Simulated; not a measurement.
Fm4+, 96 electrons, occupied as [Rn] 5f(5/2: 6, 7/2: 4).

Calculated with a radial shooting solver on a logarithmic mesh with Libxc functionals: Dirac Kohn-Sham, relativistic LDA (MacDonald-Vosko exchange, VWN5 correlation), spin-unpolarised, spherical densities, finite nucleus; Fermi nuclear charge, rms radius 5.89 fm (estimated from 0.836 A^(1/3) + 0.57 fm).

Energy parts (Ry):
part                        energy
total                  -69536.4821
kinetic                 89003.7128
electron-nucleus      -182971.0750
Hartree                 25327.4190
exchange-correlation     -896.5390

Orbitals (lengths in bohr, moments of r in powers of bohr):
orbital  occ.  eigenvalue (Ry)       <r^4>  small-component weight
1s1/2       2        -10363.76   1.267e-07                1.54e-01
2s1/2       2        -2004.093  0.00001640                3.69e-02
2p1/2       2        -1941.514   9.093e-06                3.72e-02
2p3/2       4        -1519.273  0.00001992                3.03e-02
3s1/2       2        -522.0134   0.0005809                1.28e-02
3p1/2       2        -492.7533   0.0004828                1.28e-02
3p3/2       4        -393.2047   0.0008525                1.08e-02
3d3/2       4        -347.1842   0.0005259                1.07e-02
3d5/2       6        -327.9122   0.0006153                1.02e-02
4s1/2       2        -141.7025     0.01130                4.82e-03
4p1/2       2        -128.0275     0.01122                4.73e-03
4p3/2       4        -100.9581     0.01858                3.93e-03
4d3/2       4        -79.32752     0.01849                3.73e-03
4d5/2       6        -74.48859     0.02112                3.54e-03
4f5/2       6        -45.83198     0.01956                3.21e-03
4f7/2       8        -44.48133     0.02083                3.13e-03
5s1/2       2        -35.26368      0.1827                1.69e-03
5p1/2       2        -29.58034      0.2100                1.58e-03
5p3/2       4        -22.50446      0.3526                1.28e-03
5d3/2       4        -14.15828      0.5348                1.07e-03
5d5/2       6        -13.09921      0.6213                1.00e-03
6s1/2       2         -7.66693       4.044                4.26e-04
6p1/2       2         -5.90424       6.022                3.53e-04
6p3/2       4         -4.68420       11.07                2.59e-04
5f5/2       6         -3.86900       2.814                5.74e-04
5f7/2       4         -3.70690       3.145                5.49e-04

The highest occupied level is 5f7/2 at -50.435 eV. The electron density at the nucleus is 1.194e+07 e/bohr^3. For comparison, the ionisation energy in NIST's Atomic Spectra Database is 55 eV (theoretical). In exact Kohn-Sham theory the highest level is minus the ionisation energy, but local and semilocal functionals leave it too shallow, through self-interaction and a potential that decays too fast; potentials with the right tail come closer. Summed over all electrons, <r^2> = 44.59 bohr^2, which gives a Langevin (diamagnetic) susceptibility term of -35.3 x 10^-6 cm^3/mol. The density falls to 0.001 e/bohr^3 at r = 3.17 bohr.

Beside tabulated values, note that spin-unpolarised runs miss the spin-polarisation part of the exchange energy of open shells.

Run time: the calculation behind this took 0.25 s (wall time) on one thread (processor not recorded).
